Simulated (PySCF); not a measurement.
SMILES CC[O][InH][CH2]C (GFN2-xTB optimised geometry):

```
17

In    -1.026    -0.461     0.000
H     -1.898    -1.995     0.017
C     -1.731     1.676     0.000
C     -0.574     2.590    -0.352
H     -2.118     1.885     0.998
H     -2.551     1.755    -0.715
H     -0.231     2.403    -1.371
H      0.266     2.415     0.321
H     -0.869     3.637    -0.273
O      0.961    -0.461     0.000
C      1.911    -1.483     0.010
C      1.304    -2.882     0.020
H      2.551    -1.374    -0.879
H      2.548    -1.360     0.899
H      0.680    -3.013    -0.868
H      2.087    -3.637     0.027
H      0.678    -3.000     0.909
```

Calculation: PBE0/def2-SVP, def2 effective core potentials past Kr (PySCF 2.14.0).

Task: What are the frontier orbital energies and the dipole moment?

Result: HOMO-2 -7.21 eV, HOMO-1 -7.05 eV, HOMO -7.02 eV, LUMO -1.04 eV, LUMO+1 -0.17 eV; dipole moment 1.01 D.

On the same geometry PBE/def2-SVP, def2 effective core potentials past Kr run with PySCF gives HOMO-2 -5.99 eV, HOMO-1 -5.69 eV, HOMO -5.61 eV, LUMO -1.72 eV, LUMO+1 -1.06 eV; dipole moment 0.73 D.
